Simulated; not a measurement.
Results of a calculation; reference values are marked as such.
Sr V, configuration [Ar] 3d10 4s2 4p4 (the NIST ground configuration). Level of theory: Dirac Kohn-Sham, PBEsol, spin-unpolarised, spherical densities, finite nucleus; open shells fill j = l - 1/2 first; Fermi nuclear charge, rms radius 4.224 fm (a radial shooting solver on a logarithmic mesh with Libxc functionals).

Spin-orbit splittings of the eigenvalues, e(l+1/2) - e(l-1/2), with zeta = 2 splitting/(2l+1) and mean radii in bohr:

\begin{tabular}{lrrrrr}
shell & occ. & splitting (eV) & zeta (eV) & <r> j=l-1/2 & <r> j=l+1/2 \\ \hline
2p & 6 & 68.35 & 45.57 & 0.1475 & 0.1517 \\
3p & 6 & 10.51 & 7.006 & 0.4910 & 0.5014 \\
3d & 10 & 1.840 & 0.7359 & 0.4945 & 0.4982 \\
4p & 4 & 1.405 & 0.9368 & 1.426 & 1.450 \\
4d & 0 & 0.1598 & 0.06394 & 1.873 & 1.881 \\
\end{tabular}

The run behind this took 0.13 s on one thread (processor not recorded).
